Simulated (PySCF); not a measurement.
One change at a time: excitation energies

Level of theory: TDDFT CAM-B3LYP/def2-SVPD, vertical, gas phase, core orbitals frozen in the response in PySCF. Geometries: GFN2-xTB; one conformer of each isolated species. Triplets are in the Tamm–Dancoff approximation.

Parent: `N#C[SiH2]C[C@H](F)[SiH3]`, with lowest singlet excitation energy 7.19 eV, lowest triplet energy 6.01 eV, HOMO energy -9.78 eV, mean static polarisability 92.1 au, HOMO–LUMO gap 10.23 eV. Its spectrum: 173 nm (f 0.001); 169 nm (f 0.012); 166 nm (f 0.018); 163 nm (f 0.064); 161 nm (f 0.112).

Shifts from the parent:

| change | SMILES | Δ S1 (eV) | Δ T1 (eV) | Δ HOMO (eV) | Δ α (au) | Δ gap (eV) |
| --- | --- | --- | --- | --- | --- | --- |
| Si replaced by C | C[C@H](F)C[SiH2]C#N | +0.04 | 0.00 | -0.81 | -14.4 | +0.96 |
| F replaced by Cl | N#C[SiH2]C[C@@H]([SiH3])Cl | -0.43 | 0.00 | +0.22 | +11.6 | -0.27 |
| C-C bond made double | N#C[SiH2]/C=C(\F)[SiH3] | -0.68 | -1.99 | +0.13 | +1.3 | -0.90 |
| Si replaced by C | N#CCC[C@@H](F)[SiH3] | +0.65 | +0.52 | -0.34 | -14.1 | +0.75 |
| terminal Si group replaced by H | N#C[SiH2]CCF | +0.03 | 0.00 | -0.90 | -27.0 | +0.91 |
| C replaced by Si | N#C[SiH2][SiH2][C@H](F)[SiH3] | -0.31 | -0.10 | -0.16 | +15.8 | -0.28 |

(1) Predict the same shifts for this change: H on Si replaced by NH2 (`N#C[SiH2]C[C@@H](F)[SiH2]N`).

Answers

(1) Δ lowest singlet excitation energy -0.67 eV, Δ lowest triplet energy 0.00 eV, Δ HOMO energy +0.55 eV, Δ mean static polarisability +6.5 au, Δ HOMO–LUMO gap -0.47 eV. Spectrum: 190 nm (f 0.020); 173 nm (f 0.002); 170 nm (f 0.013); 167 nm (f 0.073); 166 nm (f 0.008). S1 falls most with C-C bond made double (-0.68 eV), and it rises most with Si replaced by C (+0.65 eV). S1 is simply the lowest singlet of each species and needn't be the same kind of state throughout. Over these 7 changes the shifts of S1 and of the HOMO–LUMO gap correlate with r = 0.84.

Time and hardware: 8 timed runs behind this (TDDFT CAM-B3LYP/def2-SVPD; inputs of 12 to 17 atoms) took 48 s to 2.6 min of wall time each (median 93 s), on one thread of AMD EPYC or Arm Neoverse N1. The hosts were shared, so the times are rough.
